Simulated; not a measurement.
Two isomers of C6H14S: A = `CC(C)C(C)(C)S`, B = `CCCCCCS`.

Gas-phase electronic energies from the program, PBE0-D4/def2-TZVP geometries. CCSD(T)/CBS adds triple-zeta CCSD(T) − MP2 to the extrapolated MP2 energy (def2 sets, frozen cores). DFT in def2-TZVPP. B3LYP here is the variant with VWN-RPA as its local correlation; programs differ in this. One conformer a species, not always the lowest.

A:

Z-matrix (Å, degrees):
```
C
C 1 1.526
H 1 1.093 2 109.6
H 1 1.094 2 111.6 3 118.4
H 1 1.091 2 112.7 3 -119.6
C 2 1.548 1 112.8 3 -178.9
C 2 1.522 1 109.5 3 -51.5
H 2 1.098 1 107.3 3 65.2
C 6 1.523 2 111.3 1 -51.5
C 6 1.525 2 112.7 1 72.1
S 6 1.840 2 109.9 1 -171.6
H 7 1.094 2 111.2 1 -55.6
H 7 1.091 2 111.6 1 -176.8
H 7 1.092 2 110.1 1 63.1
H 9 1.091 6 110.3 2 -171.4
H 9 1.094 6 111.2 2 -51.5
H 9 1.093 6 110.9 2 68.8
H 10 1.091 6 112.0 2 62.3
H 10 1.092 6 110.3 2 -177.2
H 10 1.093 6 110.2 2 -58.3
H 11 1.343 6 96.6 2 65.3
```

B:

Z-matrix (Å, degrees):
```
C
C 1 1.519
H 1 1.092 2 111.7
H 1 1.094 2 111.0 3 -120.2
H 1 1.094 2 111.1 3 120.3
C 2 1.521 1 112.7 3 -179.9
H 2 1.097 1 109.7 3 -58.3
H 2 1.095 1 109.2 3 57.6
C 6 1.522 2 114.7 1 176.6
H 6 1.096 2 108.6 1 54.6
H 6 1.098 2 109.2 1 -60.4
C 9 1.520 6 114.1 2 64.5
H 9 1.094 6 109.3 2 -173.9
H 9 1.098 6 109.3 2 -57.9
C 12 1.519 9 113.9 6 175.1
H 12 1.097 9 109.6 6 52.5
H 12 1.096 9 110.1 6 -64.0
S 15 1.815 12 115.1 9 -64.8
H 15 1.094 12 110.4 9 52.8
H 15 1.091 12 111.2 9 171.2
H 18 1.343 15 96.6 12 -66.1
```

Problem. Which isomer does CCSD(T)/CBS put lower? Give the gap. (Best estimate.)

Solution. The calculation gave: A, by 15.8 kJ/mol.

Problem. Give E(B) − E(A) in kJ/mol with B3LYP-D4, MP2/def2-TZVPP, PBE-D4, CCSD(T)/def2-SVP, LDA (SPW92), B3LYP, CCSD(T)/def2-TZVPP. (An estimate is asked.)

Solution. The program gave: B3LYP-D4 8.0, MP2/def2-TZVPP 24.6, PBE-D4 9.1, CCSD(T)/def2-SVP 18.3, LDA (SPW92) 19.8, B3LYP -9.2, CCSD(T)/def2-TZVPP 16.2. The order is the other way round with B3LYP.

Largest T1 diagnostic: 0.009.

From BLYP to BHLYP (50 % exact exchange), in def2-TZVPP and without D4, E(B) − E(A) moves by +5.1 kJ/mol. Leaving LDA and LC-ωPBE aside and taking each functional with its dispersion term where it has one, the values, not all of them listed here, spread over 11.7 kJ/mol, from B2PLYP to revPBE-D4. LDA lies +21.3 kJ/mol from PBE without D4.

Wall-clock times of runs on species here (21 atoms): LC-wPBE/def2-TZVPP single point (2 runs), 3.4 to 9 s each; PBE-D4/def2-TZVPP single point (2 runs), 3.8 to 9 s each; revPBE-D4/def2-TZVPP single point (2 runs), 4.6 to 10 s each; PBE0-D4/def2-TZVPP single point (2 runs), 2.9 to 13 s each; CCSD(T)/def2-TZVPP single point (2 runs), 21 to 28 s each; PBE0-D4/def2-TZVP relaxation (2 runs), 17 to 35 s each. They ran on one NVIDIA H100 GPU, with 2 threads of AMD EPYC 7R13. The hosts and some GPUs were shared, and the program was a development build.
